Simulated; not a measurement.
The same redistribution along the group F, Cl, Br.

Computed with an electronic-structure code on PBE0-D4/def2-TZVP structures; ΔE is electronic, products minus reactants. CCSD(T)/CBS adds triple-zeta CCSD(T) − MP2 to the extrapolated MP2 energy (def2 sets, frozen cores). Functionals use def2-TZVPP. B3LYP here is the variant with VWN-RPA as its local correlation; programs differ in this. def2 core potentials past Kr. For Br, Cd outer-core shells are correlated without core-valence functions, which leaves a few kJ/mol of doubt a bond. Scalar relativity is left out up to krypton. Each species was taken in one conformer, which may not be the lowest.

```tsv
reaction	ωB97M-V (kcal/mol)	HF/CBS(def2) (kcal/mol)	B97M-V (kcal/mol)	B3LYP-D4 (kcal/mol)
`[CH3][Cd][F]` + `OBCO` → `[CH3][Cd][OH]` + `OBCF`	11.0	11.5	11.6	10.8
`[CH3][Cd][Cl]` + `OBCO` → `[CH3][Cd][OH]` + `OBCCl`	19.7	27.2	19.6	18.8
`[CH3][Cd][Br]` + `OBCO` → `[CH3][Cd][OH]` + `OBCBr`	25.1	32.3	23.8	23.6
```

Give the CCSD(T)/CBS values in the same order. (Best estimate.)

Computed: 10.8, 18.2, 22.9 kcal/mol.

Largest T1 diagnostic: 0.014, for `[CH3][Cd][F]`.

Wall-clock times of runs on species here (6 to 9 atoms): PBE0-D4/def2-TZVPP single point (8 runs), 0.9 to 2.9 s each; PBE0-D4/def2-TZVP vibrational analysis (8 runs), 24 s to 1.7 min each. They ran on 2 to 4 threads of various AMD EPYC and Arm Neoverse processors (where recorded). Some hosts were shared, so the times are rough. The program was a development build.
